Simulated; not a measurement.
`CC(F)=C=N` + `B1N[SiH2]1` → `CN1B[SiH2]1` + `N=C=CF`  (substitution at a C–C bond)

Program: an electronic-structure code. Geometries: PBE0-D4/def2-TZVP. ΔE: electronic, gas phase. CCSD(T)/CBS adds triple-zeta CCSD(T) − MP2 to the extrapolated MP2 energy (def2 sets, frozen cores). Functionals use def2-TZVPP. HSE06 is defined as in plane-wave codes. Each species was taken in one conformer, which may not be the lowest.

```json
{"level": "BLYP-D4", "ΔE (kJ/mol)": "34.3", "difference from CCSD(T)/CBS": "-7.1"}
{"level": "r2SCAN-D4", "ΔE (kJ/mol)": "42.6", "difference from CCSD(T)/CBS": "1.2"}
{"level": "r2SCANh-D4", "ΔE (kJ/mol)": "42.9", "difference from CCSD(T)/CBS": "1.5"}
{"level": "r2SCAN0-D4", "ΔE (kJ/mol)": "43.4", "difference from CCSD(T)/CBS": "2.0"}
{"level": "HSE06-D4", "ΔE (kJ/mol)": "40.3", "difference from CCSD(T)/CBS": "-1.1"}
{"level": "BHLYP-D4", "ΔE (kJ/mol)": "39.1", "difference from CCSD(T)/CBS": "-2.3"}
{"level": "CAM-B3LYP-D4", "ΔE (kJ/mol)": "39.5", "difference from CCSD(T)/CBS": "-1.9"}
{"level": "B2PLYP", "ΔE (kJ/mol)": "39.4", "difference from CCSD(T)/CBS": "-2.0"}
{"level": "r2SCAN", "ΔE (kJ/mol)": "42.9", "difference from CCSD(T)/CBS": "1.5"}
{"level": "BHLYP", "ΔE (kJ/mol)": "40.8", "difference from CCSD(T)/CBS": "-0.6"}
{"level": "CCSD(T)/CBS", "ΔE (kJ/mol)": "41.4", "difference from CCSD(T)/CBS": "0"}
```

Task: What do rigid-rotor, harmonic-oscillator terms from PBE0-D4/def2-TZVP frequencies (298.15 K, 1 bar) make of the CCSD(T)/CBS value? (An estimate is asked.)

Result: Computed: ΔZPE = +0.2 kJ/mol, ΔH = +42.1 kJ/mol, ΔS = 5 J/(mol·K), ΔG = +40.7 kJ/mol.

Largest T1 diagnostic among the species: 0.014.

Leaving LDA and LC-ωPBE aside and taking each functional with its dispersion term where it has one, the values, not all of them listed here, spread over 9.5 kJ/mol, from BLYP-D4 to B97M-V. LDA lies +3.4 kJ/mol from PBE without D4. From BLYP to BHLYP (50 % exact exchange), in def2-TZVPP and without D4, ΔE moves by +4.3 kJ/mol. At CCSD(T), def2-SVP lies −4.8 kJ/mol from the extrapolated value and def2-TZVPP −1.5 kJ/mol.

CCSD(T)/CBS has its own doubt, a few kJ/mol and more with outer-core shells, so smaller differences from it don't rank the levels.

Wall-clock times of runs on species here (6 to 10 atoms): CCSD(T)/def2-SVP single point (4 runs), 0.8 to 5.5 s each; BHLYP-D4/def2-TZVPP single point (4 runs), 1.1 to 3.1 s each; CAM-B3LYP-D4/def2-TZVPP single point (4 runs), 1.1 to 3.3 s each; r2SCAN0-D4/def2-TZVPP single point (4 runs), 1.4 to 5.5 s each; B97M-V/def2-TZVPP single point (4 runs), 1.9 to 11 s each; PBE0-D4/def2-TZVP vibrational analysis (4 runs), 27 s to 2.3 min each. They ran on 2 threads of various Arm Neoverse and Intel Xeon processors. The hosts were shared, so the times are rough. The program was a development build.
